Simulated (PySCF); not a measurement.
Al2(mu-OH)2(H)4 (Al₂H₆O₂), SMILES [OH][AlH2].[OH][AlH2] (of the two monomers; the molecule is their bridged dimer), neutral, multiplicity 1.

The structure is a stationary point at TPSSh-D3(BJ)/def2-SVP. The geometry has at least one imaginary mode, so it is a saddle point at that level. The isomer is the one that the SMILES or the coordinates give; other isomers of the formula were not compared.

Calculation: CAM-B3LYP/def2-TZVP (PySCF).

Symmetry labels are those of the subgroup D2h that the program uses (full group D2h).

Computed valence orbital energies around the gap with their symmetry:
| orbital | symmetry | energy (eV) |
|---|---|---|
| HOMO−7 | B1u | -15.08 |
| HOMO−6 | B3g | -13.52 |
| HOMO−5 | B3u | -13.00 |
| HOMO−4 | B1g | -11.81 |
| HOMO−3 | Ag | -11.69 |
| HOMO−2 | B1u | -10.71 |
| HOMO−1 | B2g | -9.49 |
| HOMO | B3u | -9.11 |
| LUMO | B2u | 0.24 |
| LUMO+1 | Ag | 1.05 |
| LUMO+2 | B3g | 1.48 |
| LUMO+3 | Ag | 2.01 |
